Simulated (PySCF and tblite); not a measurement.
C3H3F2NO, numbered as in [O:1]=[CH:2]/[N:3]=[CH:4]\[CH:5]([F:6])[F:7].

Conformers came from 90 starts (ETKDG and KDG, MMFF94s, GFN2-xTB); geometries are GFN2-xTB. Weights use PBE0-D3(BJ)/pcSseg-1 energies plus GFN2-xTB zero-point and thermal terms (modes under about 100 cm⁻¹ blended into free rotors). Symmetry numbers and mirror images are counted. Conformers within 2.5 kcal/mol (GFN2-xTB free energy) were kept, 6 at most. Couplings: B3LYP/6-31G* with pcJ-1 on H, F (gas phase; spin-dipole term only for pairs with B, N, F, Si or P). Couplings are for ¹⁹F, ¹H. H–H couplings come out 0.1 to 0.9 Hz lower than with pcJ-1 on all atoms. Programs: PySCF with density fitting and tblite.

Torsions listed: O1–C2–N3–C4, N3–C4–C5–F6. Of a mirror pair one member is shown.

| conformer | shape | weight % |
| --- | --- | --- |
| 1 | -85°, -36° | 92.4 |
| 2 | 96°, -13° | 7.6 |

(1) Give the couplings in each conformer and the averages at 298.15 K (pairs that fast motion interchanges averaged).

Rotation about the C–N or B–N bond may be slow on the NMR time scale, and the averages treat it as fast.

Computed couplings to fluorine can be off by tens of per cent at such levels.

F–F couplings are left out: such levels miss them by tens of Hz and can give the wrong sign.

Results:

(1) 
```csv
coupling,pairs,1,2,average (Hz)
"³J(H4,F6)",2,6.4,7.5,6.5
"²J(H5,F6)",2,59.9,59.7,59.9
"³J(H4,H5)",1,0.2,-0.1,0.2
```


Conformer gaps in pcSseg-1 on xTB geometries can be 2 kcal/mol off for S=O, P=O and other polar bonds.

The calculation behind this (10 atoms in its input) took 42 s (wall time) on one thread of AMD EPYC 7B13. The host was shared with other jobs.
